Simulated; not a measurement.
The numbers below are computed, except where a source is named.
Task: Np24+, configuration [Xe] 4f14 5d1. Level of theory: scalar-relativistic Kohn-Sham, BLYP, spin-polarised, spherical densities, point nucleus; open shells are filled with parallel spins first (spin-orbit coupling, left out, can overturn this in heavy ions) (a radial shooting solver on a logarithmic mesh with Libxc functionals). Some entries of the table are withheld. Estimate them.

| orbital | occ. | eigenvalue (Ry) | <1/r> (bohr^-1) | <r> (bohr) |
|---|---|---|---|---|
| 1s up | 1 | -8807.655 | 125.5 | 0.01341 |
| 1s down | 1 | -8807.655 | 125.5 | 0.01341 |
| 2s up | 1 | -1689.063 | 29.57 | 0.05632 |
| 2s down | 1 | -1689.041 | 29.57 | 0.05632 |
| 2p up | 3 | -1404.346 | 24.49 | 0.05268 |
| 2p down | 3 | -1404.327 | 24.49 | 0.05268 |
| 3s up | 1 | -459.7437 | 10.89 | 0.1453 |
| 3s down | 1 | -459.7343 | 10.89 | 0.1453 |
| 3p up | 3 | -380.9382 | 9.467 | 0.1498 |
| 3p down | 3 | -380.9279 | 9.467 | 0.1498 |
| 3d up | 5 | -314.1410 | 8.775 | 0.1363 |
| 3d down | 5 | -314.1245 | 8.775 | 0.1363 |
| 4s up | 1 | -148.6797 | 4.773 | 0.3133 |
| 4s down | 1 | -148.6592 | 4.773 | 0.3133 |
| 4p up | 3 | -122.8217 | 4.190 | 0.3374 |
| 4p down | 3 | -122.8019 | 4.190 | 0.3374 |
| 4d up | 5 | -97.36142 | 3.796 | 0.3485 |
| 4d down | 5 | -97.33755 | 3.797 | 0.3485 |
| 4f up | 7 | -70.59875 | 3.471 | 0.3404 |
| 4f down | 7 | -70.57302 | 3.472 | 0.3402 |
| 5s up | 1 | -62.91071 | 2.275 | 0.6220 |
| 5s down | 1 | -62.79338 | 2.278 | 0.6214 |
| 5p up | 3 | -54.05277 | 2.019 | 0.6812 |
| 5p down | 3 | -53.91658 | 2.022 | 0.6807 |
| 5d up | 1 | -44.59192 | 1.798 | 0.7448 |
| 5d down | 0 | -44.44686 | 1.799 | 0.7446 |
| 6s up | 0 | -34.86850 | 1.294 | (1) |
| 6s down | 0 | -34.77768 | 1.290 | (2) |
| 6p up | 0 | -31.06632 | (3) | 1.175 |
| 6p down | 0 | -31.00039 | (4) | 1.178 |

Result: 
(1) 6s up <r> (bohr): 1.079
(2) 6s down <r> (bohr): 1.082
(3) 6p up <1/r> (bohr^-1): 1.172
(4) 6p down <1/r> (bohr^-1): 1.167

Cost: the run behind this took 0.33 s of wall time on one thread (processor not recorded).
